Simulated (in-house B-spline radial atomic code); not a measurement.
RPA and G0W0 for Cn6+, [Rn] 5f14 6d5 7s1, highest spin, as one setting changes: the highest l of the empty states. Start: PBE. A dash marks a level of low quasi-particle weight. Computed with an all-electron radial atomic-structure program (B-spline basis): all electrons, scalar-relativistic (spin-free one-electron X2C), finite nucleus, each spin shell either full or empty, empty states to the listed l with an (l + 1/2)⁻⁴ tail; G0W0 by contour deformation at full frequency.

The configuration is carried over from the isoelectronic series.

Without the two-electron picture change, the correlation of inner shells comes somewhat too large for so heavy an element.

```json
{"highest l of the empty states": "5", "RPA summed (Eh)": "-8.6995", "RPA extrapolated (Eh)": "-10.57", "G0W0 level (eV)": "7s up -81.74"}
{"highest l of the empty states": "6", "RPA summed (Eh)": "-9.3982", "RPA extrapolated (Eh)": "-10.598", "G0W0 level (eV)": "7s up -81.74"}
{"highest l of the empty states": "7", "RPA summed (Eh)": "-9.7791", "RPA extrapolated (Eh)": "-10.558", "G0W0 level (eV)": "7s up -81.75"}
{"highest l of the empty states": "8", "RPA summed (Eh)": "?", "RPA extrapolated (Eh)": "?", "G0W0 level (eV)": "?"}
{"highest l of the empty states": "9", "RPA summed (Eh)": "-10.132", "RPA extrapolated (Eh)": "-10.489", "G0W0 level (eV)": "7s up -81.73"}
{"highest l of the empty states": "10", "RPA summed (Eh)": "?", "RPA extrapolated (Eh)": "?", "G0W0 level (eV)": "?"}
{"highest l of the empty states": "11", "RPA summed (Eh)": "-10.267", "RPA extrapolated (Eh)": "-10.443", "G0W0 level (eV)": "7s up -81.73"}
```

Question: What belongs in the row for 10?

Answer: RPA summed (Eh): -10.214; RPA extrapolated (Eh): -10.463; G0W0 level (eV): 7s up -81.73.

Question: What belongs in the row for 8?

Answer: RPA summed (Eh): -10; RPA extrapolated (Eh): -10.526; G0W0 level (eV): 7s up -81.74.

Run times: 7 timed runs behind this needed 6.9 to 14 s of wall time each (median 11 s), on one thread (processor not recorded).
